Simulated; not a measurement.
Reactions of `[F][In]([Cl])[SeH]`.

Computed with an electronic-structure code on PBE0-D4/def2-TZVP structures; ΔE is electronic, products minus reactants. CCSD(T)/CBS is the MP2 limit (def2-TZVPP, def2-QZVPP) plus CCSD(T) − MP2 in def2-TZVPP, frozen cores. This one scheme is used for every species. Functionals use def2-TZVPP. def2 core potentials past Kr. For In, Se outer-core shells are correlated without core-valence functions, which leaves a few kJ/mol of doubt a bond. Scalar relativity is left out up to krypton. One conformer a species, not always the lowest.

| reaction | RPA@PBE/def2-TZVPP (kJ/mol) | CCSD/CBS(def2) (kJ/mol) | HF/CBS(def2) (kJ/mol) | revPBE-D4 (kJ/mol) | CCSD(T)/CBS(def2) (kJ/mol) |
| --- | --- | --- | --- | --- | --- |
| `[F][In]([Cl])[SeH]` + HCl → `[F][In]([Cl])[Cl]` + H₂Se | 9 | 11 | -5 | 12 | 12 |
| `[F][In]([Cl])[SeH]` + H–F → `[F][In]([F])[SeH]` + HCl | 55 | 63 | 63 | 54 | 63 |
| `[F][In]([Cl])[SeH]` + CH₄ → `[CH3][In]([F])[SeH]` + HCl | 111 | 120 | 145 | 117 | 118 |
| `[F][In]([Cl])[SeH]` + H₂ → `[Cl][InH][SeH]` + H–F | 27 | 26 | 25 | 36 | 30 |
| `[F][In]([Cl])[SeH]` + HCl → `[Cl][In]([Cl])[SeH]` + H–F | -54 | -62 | -61 | -53 | -61 |
| `[F][In]([Cl])[SeH]` + `C#N` → `N#[C][In]([F])[Cl]` + H₂Se | 76 | 93 | 86 | 92 | 93 |
| `[F][In]([Cl])[SeH]` + H₂ → `[F][InH][SeH]` + HCl | 77 | 84 | 84 | 85 | 87 |
| `[F][In]([Cl])[SeH]` + `O[SiH3]` → `O[SiH2][SeH]` + `[F][InH][Cl]` | 36 | 35 | 42 | 25 | 35 |

Largest T1 diagnostic: 0.016, for `N#[C][In]([F])[Cl]`.

Wall-clock times of runs on species here (2 to 8 atoms): revPBE-D4/def2-TZVPP single point (17 runs), 0.1 to 2.3 s each; PBE0-D4/def2-TZVPP single point (17 runs), 0.05 to 4.3 s each; PBE0-D4/def2-TZVP relaxation (17 runs), 0.15 to 39 s each; PBE0-D4/def2-TZVP vibrational analysis (17 runs), 0.15 s to 3.9 min each. They ran on 2 to 4 threads of AMD EPYC 7R13 or Arm Neoverse V1 (where recorded). Some hosts were shared, so the times are rough. The program was a development build.
